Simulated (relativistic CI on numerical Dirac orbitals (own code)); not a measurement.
## Mt88+: q coefficients and field-shift factors

Computed by Dirac-Coulomb-Breit CI, KLI orbitals optimised for each configuration, derivatives by finite differences, unscaled Slater integrals, QED left out (own radial code, finite nucleus).

Configurations in the expansion (outside the closed core [Ne]): 3s2.3p6.3d3, 3s2.3p5.3d4, 3s.3p6.3d4, 3p6.3d5, 3s2.3p6.3d2.4s, 3s2.3p6.3d2.4p, 3s2.3p6.3d2.4d, 3s2.3p5.3d3.4s. Levels of other configurations are missing.

With x = (α/α₀)² − 1 an excitation energy changes as ω = ω₀ + qx; K = 2q/ω₀ is the relative enhancement. Terms are leading LS components, so labels can repeat. The field-shift factor is F = δν/δ⟨r²⟩ for the transition from the lowest level.

Lowest level 3s2.3p6.3d3 2D_3/2.

| Level | ω₀ (cm⁻¹) | q (cm⁻¹) | F (GHz/fm²) |
| --- | --- | --- | --- |
| 3s2.3p6.3d3 4F_5/2 | 3501155 | 3.794e+06 | 816 |
| 3s2.3p6.3d3 4P_3/2 | 3581207 | 3.8e+06 | 818 |
| 3s2.3p6.3d3 2H_9/2 | 3597120 | 3.742e+06 | 817 |
| 3s2.3p6.3d3 2G_7/2 | 3624062 | 3.764e+06 | 816 |
| 3s2.3p6.3d3 4P_1/2 | 3651896 | 3.793e+06 | 815 |
| 3s2.3p5.3d4 2P°_3/2 | 3974598 | 524400 | 665 |
| 3s2.3p6.3d3 2D_5/2 | 3999810 | 3.825e+06 | 836 |
| 3s2.3p6.3d3 4F_7/2 | 7108309 | 7.589e+06 | 1640 |
| 3s2.3p6.3d3 4F_9/2 | 7162927 | 7.565e+06 | 1640 |
| 3s2.3p6.3d3 4P_3/2 | 7260962 | 7.616e+06 | 1640 |
| 3s2.3p6.3d3 2H_11/2 | 7267524 | 7.539e+06 | 1640 |
| 3s2.3p6.3d3 2P_1/2 | 7297668 | 7.607e+06 | 1640 |
| 3s2.3p6.3d3 4P_5/2 | 7298025 | 7.601e+06 | 1630 |
| 3s2.3p5.3d4 4D°_5/2 | 7387093 | 4.301e+06 | 1480 |
| 3s2.3p6.3d3 2F_7/2 | 7412749 | 7.576e+06 | 1640 |
| 3s2.3p6.3d3 2F_5/2 | 7444290 | 7.609e+06 | 1640 |
| 3s2.3p5.3d4 4P°_1/2 | 7487795 | 4.3e+06 | 1470 |
| 3s2.3p5.3d4 2D°_3/2 | 7495326 | 4.299e+06 | 1480 |
| 3s2.3p5.3d4 4F°_9/2 | 7500736 | 4.254e+06 | 1480 |
| 3s2.3p5.3d4 2F°_7/2 | 7514956 | 4.267e+06 | 1480 |
| 3s2.3p5.3d4 2H°_11/2 | 7523725 | 4.216e+06 | 1470 |
| 3s2.3p5.3d4 2F°_7/2 | 7599915 | 4.272e+06 | 1480 |
| 3s2.3p5.3d4 2F°_5/2 | 7678644 | 4.285e+06 | 1480 |

At this charge energies of transitions that change n are usually good to better than 1 %, and those within a shell (Δn = 0) to a few per cent.

(1) Which transition from the lowest level has the largest |K|?

Results:

(1) 3s2.3p6.3d3 4F_5/2 at 3501155 cm⁻¹, K = 2.17.
